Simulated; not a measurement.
C4H8CuN2O4⁻, that is Cu(en)(ox) with one electron more. Charge -1, multiplicity 3. Geometry r2SCAN-D4/def2-SVP, that of the neutral doublet; atoms count from 1.

Cartesian coordinates in Å:
```
Cu -0.481 -0.131 -0.420
N 0.144 1.451 0.755
C 1.115 0.944 1.733
C 1.999 -0.104 1.056
N 1.138 -1.106 0.414
H 0.545 2.167 0.144
H -0.684 1.871 1.181
H 1.739 1.737 2.181
H 0.550 0.473 2.555
H 2.601 0.378 0.267
H 2.705 -0.536 1.786
H 0.795 -1.805 1.077
H 1.603 -1.626 -0.333
O -0.954 -1.592 -1.519
C -2.030 -1.339 -2.229
O -2.528 -2.113 -3.017
C -2.641 0.079 -1.977
O -3.640 0.452 -2.552
O -1.975 0.801 -1.103
```

Single mean-field runs in def2-TZVP are fitted with def2-universal-jkfit. The highest occupied level of the charge -1 triplet lies above zero (up to 1.46 eV). By energy differences it is unbound by 0.23 eV (vertical, against the charge 0 doublet, at PBE0-D4/def2-TZVP) and held by the finite basis. At PBE0-D4/def2-TZVP a singlet of charge -1 lies 1.96 eV below the triplet, each at its own geometry.

Question: Estimate the Mulliken populations from the PBE0/def2-TZVP orbitals of the program.

Answer: 
```
atom  charge (e)  spin (α − β)  d electrons
 Cu1       -0.52          1.37         9.41
  N2       -0.23         -0.04            –
  C3        0.14         -0.25            –
  C4        0.13         -0.24            –
  N5       -0.23         -0.04            –
  H6        0.12          0.15            –
  H7        0.17          0.12            –
  H8        0.05          0.06            –
  H9       -0.07          0.20            –
 H10       -0.06          0.19            –
 H11        0.05          0.06            –
 H12        0.12          0.15            –
 H13        0.17          0.11            –
 O14       -0.40          0.14            –
 C15        0.35         -0.07            –
 O16       -0.37          0.02            –
 C17        0.35         -0.07            –
 O18       -0.37          0.02            –
 O19       -0.40          0.14            –
```
Mulliken values depend strongly on the basis.

Question: Where does the spin sit?

Answer: Summed by element: Cu 1.37, N -0.08, C -0.64, H 1.05, O 0.30, of 2 unpaired in all. Largest on single atoms: Cu1 1.37, C3 -0.25, C4 -0.24.

Question: And the Mayer bond orders between heavy atoms (over 0.3)?

Answer: Cu1–O14 0.70 (1.89 Å); Cu1–O19 0.70 (1.89 Å); N2–C3 1.07 (1.47 Å); C3–C4 1.12 (1.53 Å); C4–N5 1.07 (1.47 Å); O14–C15 1.32 (1.31 Å); C15–O16 2.04 (1.21 Å); C15–C17 0.88 (1.56 Å); C17–O18 2.04 (1.21 Å); C17–O19 1.32 (1.31 Å).
